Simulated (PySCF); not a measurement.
Computed, not measured: PySCF, delta-SCF UKS SCAN, pcX-2 on the ionised atom, pcseg-1 elsewhere, spin-free X2C. Geometries: PBE0-D3(BJ)/def2-SVP; isolated species, one conformer each. Kα1 is taken as the energy difference of the 1s-hole and 2p3/2-hole states at the ground state's geometry. For 2p shells one spin-free hole was relaxed; a mean-field spin–orbit operator and the ground-state splitting of the three 2p orbitals were then diagonalised within the shell. The shell's mean is (2 × 2p3/2 + 2p1/2)/3, and the degeneracies 2j + 1 give areas of 2:1.

```
                                                           site  Si 2p3/2 (eV)
 Si7 in `[Cl:1][CH2:2][Si@@H:3]1[CH2:4][CH2:5][CH2:6][SiH2:7]1`         105.98
Si4 in `[CH3:1][Si@H:2]1[CH2:3][Si@H:4]([CH2:5][Cl:6])[CH2:7]1`         106.36
 Si4 in `[CH2:1]=[C:2]([CH3:3])[Si@H:4]([Cl:5])[CH2:6][SiH3:7]`         107.22
                         Si2 in `[SiH3:1][SiH2:2][O:3][GeH3:4]`         106.98
```

Q: What are the Si 1s binding energies, and the Kα1 emission energies that follow?

A: 
| site | bonded to | 1s (eV) | 2p3/2 (eV) | Kα1 = 1s − 2p3/2 (eV) |
| --- | --- | --- | --- | --- |
| Si7 in `[Cl:1][CH2:2][Si@@H:3]1[CH2:4][CH2:5][CH2:6][SiH2:7]1` | C, 2 H and Si | 1845.67 | 105.98 | 1739.69 |
| Si4 in `[CH3:1][Si@H:2]1[CH2:3][Si@H:4]([CH2:5][Cl:6])[CH2:7]1` | 3 C and H | 1846.15 | 106.36 | 1739.79 |
| Si2 in `[SiH3:1][SiH2:2][O:3][GeH3:4]` | O, 2 H and Si | 1846.85 | 106.98 | 1739.87 |
| Si4 in `[CH2:1]=[C:2]([CH3:3])[Si@H:4]([Cl:5])[CH2:6][SiH3:7]` | Cl, 2 C and H | 1847.11 | 107.22 | 1739.89 |

Ranges: 1s 1.44 eV, 2p3/2 1.24 eV, Kα1 0.20 eV. A straight-line fit of 1s on 2p3/2 has slope 1.16.

Timing: 4 timed runs behind this (inputs of 12 to 18 atoms) took 21 s to 1.9 min of wall time each, on one thread of Arm Neoverse V1 or Arm Neoverse V2 (where recorded). Some hosts were shared, so the times are rough.
